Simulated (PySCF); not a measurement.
Two species compared at the same levels of theory.

First species: C4H17NSi3.
Bonds: C1–N2, N2–C3, N2–Si4, Si4–C5, C5–Si6, Si6–C7, C7–Si8. Hydrogens: H9, H10, H11 on C1; H12, H13, H14 on C3; H15, H16 on Si4; H17, H18 on C5; H19, H20 on Si6; H21, H22 on C7; H23, H24, H25 on Si8.

Second species: C₇H₈F₄O.
SMILES: `CC(C)/C=C(/C(=O)F)C(F)(F)F`

Levels: PBE0/pcSseg-1 for dipole moment, HOMO energy, LUMO energy and HOMO–LUMO gap; GFN2-xTB for rotational constant A and rotational constant C. Geometries: GFN2-xTB. Each species is one conformer at its optimised geometry, gas phase, non-relativistic unless stated. Electronic properties by PySCF.

The conformers computed, where there is a choice (atom-mapped SMILES and torsion angles):
- `[CH3:1][N:2]([CH3:3])[SiH2:4][CH2:5][SiH2:6][CH2:7][SiH3:8]`: C1–N2–Si4–C5 -80°, N2–Si4–C5–Si6 179°, Si4–C5–Si6–C7 56°, C5–Si6–C7–Si8 55°
- `[CH3:1][CH:2]([CH3:3])/[CH:4]=[C:5](/[C:6](=[O:7])[F:8])[C:9]([F:10])([F:11])[F:12]`: C1–C2–C4–C5 -125°, C4–C5–C6–O7 -178°, C4–C5–C9–F10 119°

```tsv
property	column X	column Y
dipole moment	0.87 D	5.21 D
HOMO energy	-6.19 eV	-8.99 eV
LUMO energy	0.60 eV	-2.26 eV
HOMO–LUMO gap	6.79 eV	6.73 eV
rotational constant A	1.881 GHz	1.140 GHz
rotational constant C	0.441 GHz	0.526 GHz
```

(1) Which column belongs to which species?

(2) How does each property change from the first species to the second?

Results:

(1) Column X is the first species and column Y the second. The first has 25 atoms and 90 electrons, the second 20 and 94.

(2) dipole moment +4.34 D; HOMO energy -2.80 eV; LUMO energy -2.86 eV; HOMO–LUMO gap -0.06 eV; rotational constant A -0.741 GHz; rotational constant C +0.085 GHz.

On the first: The dipole matches unit charges of opposite sign 0.18 Å apart (1 e·Å = 4.8032 D).

On the second: In atomic units the dipole is 2.05 e·bohr (1 au = 2.5417 D). GFN2-xTB frequencies show an imaginary mode (28i cm⁻¹), so this geometry is no minimum at that level.

Of two timed runs behind this (PBE0/pcSseg-1 NMR shielding; inputs of 20 to 25 atoms), the shorter needed 2.9 min of wall time and the longer 3.3 min, on one thread of Intel Xeon at 2.5 GHz (where recorded). Some hosts were shared with other jobs.
